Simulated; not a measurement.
C₃₃H₃₆⁻, a nanocrystal cut from hexagonal diamond. Total charge -1; doublet. Geometry PBE-D4/def2-SVP, that of the neutral singlet; atoms count from 1.

```xyz
69

C     2.032    2.325    0.210
C     0.600    2.542    0.719
C     0.468    3.125   -1.778
C    -0.317    3.033   -0.460
C     0.949    0.704    2.472
C     0.042    1.219    1.318
C    -1.419    1.429    1.811
C    -1.469    2.037   -0.641
C    -2.325    1.926    0.626
C    -1.977    0.116    2.379
C    -3.481    0.949    0.358
C     2.004    1.263   -0.898
C     1.088    1.752   -2.080
C     2.374   -0.611    0.846
C     1.526   -0.673    2.136
C     1.475   -0.086   -0.336
C     0.022    0.145    0.187
C    -0.046    0.739   -2.288
C    -0.899    0.647   -1.004
C     0.395   -1.702    1.916
C    -0.542   -1.197    0.755
C    -1.988   -0.936    1.261
C    -2.049   -0.365   -1.205
C    -2.894   -0.442    0.074
C     2.963   -1.997    0.549
C     1.408   -1.146   -1.467
C     0.499   -0.650   -2.641
C     1.809   -2.981    0.309
C     1.001   -3.078    1.610
C     0.896   -2.473   -0.863
C    -0.559   -2.230   -0.403
C    -0.676   -1.605   -2.885
C    -1.467   -1.734   -1.578
H     2.463    3.274   -0.166
H     2.702    2.016    1.034
H     0.602    3.301    1.531
H     1.242    3.917   -1.732
H    -0.220    3.412   -2.602
H    -0.744    4.026   -0.207
H     1.777    1.416    2.668
H     0.381    0.647    3.423
H    -1.394    2.201    2.611
H    -2.113    2.377   -1.484
H    -2.732    2.931    0.868
H    -1.375   -0.231    3.239
H    -2.996    0.266    2.786
H    -4.193    0.923    1.207
H    -4.064    1.294   -0.523
H     3.035    1.087   -1.275
H     1.688    1.808   -3.013
H     3.212    0.099    1.008
H     2.171   -1.022    2.973
H    -0.701    1.094   -3.116
H    -0.198   -1.780    2.852
H    -2.382   -1.898    1.656
H    -2.690   -0.002   -2.041
H    -3.717   -1.170   -0.090
H     3.576   -2.334    1.412
H     3.649   -1.958   -0.320
H     2.434   -1.293   -1.863
H     1.110   -0.564   -3.565
H     2.217   -3.979    0.046
H     1.664   -3.387    2.447
H     0.212   -3.852    1.539
H     0.896   -3.249   -1.654
H    -0.985   -3.177   -0.014
H    -1.332   -1.199   -3.684
H    -0.325   -2.593   -3.242
H    -2.307   -2.447   -1.717
```

Single mean-field runs in def2-SVP are fitted with def2-universal-jkfit. The highest occupied level of the charge -1 doublet lies above zero (up to 3.14 eV). By energy differences it is unbound by 2.02 eV (vertical, to the charge 0 singlet, at PBE0-D4/def2-SVP) and held by the finite basis.

Estimate the Mulliken populations of the heavy atoms from the PBE0/def2-SVP orbitals of the program.


```
atom  charge (e)  spin (α − β)
  C1        0.20         -0.02
  C2       -0.03          0.00
  C3        0.22         -0.02
  C4       -0.04         -0.01
  C5        0.25         -0.01
  C6       -0.24          0.00
  C7       -0.03          0.00
  C8        0.08         -0.01
  C9       -0.04         -0.01
 C10        0.20         -0.02
 C11        0.22         -0.02
 C12       -0.02          0.00
 C13       -0.05         -0.01
 C14       -0.06         -0.01
 C15       -0.05         -0.01
 C16       -0.19          0.00
 C17       -0.11          0.00
 C18        0.08         -0.01
 C19       -0.32          0.00
 C20       -0.06         -0.01
 C21       -0.19          0.00
 C22       -0.02          0.00
 C23        0.08         -0.01
 C24       -0.05         -0.01
 C25        0.21         -0.02
 C26        0.06         -0.01
 C27       -0.02         -0.01
 C28       -0.15         -0.01
 C29        0.21         -0.02
 C30        0.04         -0.01
 C31        0.06         -0.01
 C32        0.24         -0.02
 C33       -0.02         -0.01
```
Mulliken values and Mayer orders depend strongly on the basis.

Where does the spin sit?

Summed by element: C -0.32, H 1.32, of 1 unpaired in all. Largest on single atoms: H60 0.06, H66 0.06, H49 0.06.

And the Mayer bond orders between bonded heavy atoms (over 0.3, the first 40 of 48)?

C1–C2 1.08 (1.54 Å); C1–C12 1.09 (1.53 Å); C2–C4 0.97 (1.57 Å); C2–C6 1.01 (1.56 Å); C3–C4 1.09 (1.54 Å); C3–C13 1.09 (1.54 Å); C4–C8 1.04 (1.53 Å); C5–C6 1.00 (1.56 Å); C5–C15 1.08 (1.53 Å); C6–C7 1.01 (1.56 Å); C6–C17 0.96 (1.56 Å); C7–C9 0.97 (1.57 Å); C7–C10 1.08 (1.54 Å); C8–C9 1.04 (1.53 Å); C8–C19 1.01 (1.55 Å); C9–C11 1.09 (1.54 Å); C10–C22 1.09 (1.53 Å); C11–C24 1.09 (1.54 Å); C12–C13 0.97 (1.57 Å); C12–C16 1.01 (1.55 Å); C13–C18 1.04 (1.53 Å); C14–C15 1.03 (1.54 Å); C14–C16 0.92 (1.58 Å); C14–C25 1.10 (1.53 Å); C15–C20 1.03 (1.54 Å); C16–C17 0.97 (1.56 Å); C16–C26 1.04 (1.55 Å); C17–C19 0.81 (1.59 Å); C17–C21 0.97 (1.56 Å); C18–C19 1.01 (1.54 Å); C18–C27 1.04 (1.53 Å); C19–C23 1.01 (1.54 Å); C20–C21 0.92 (1.58 Å); C20–C29 1.10 (1.53 Å); C21–C22 1.01 (1.55 Å); C21–C31 1.04 (1.55 Å); C22–C24 0.97 (1.57 Å); C23–C24 1.04 (1.53 Å); C23–C33 1.04 (1.53 Å); C25–C28 1.09 (1.53 Å).
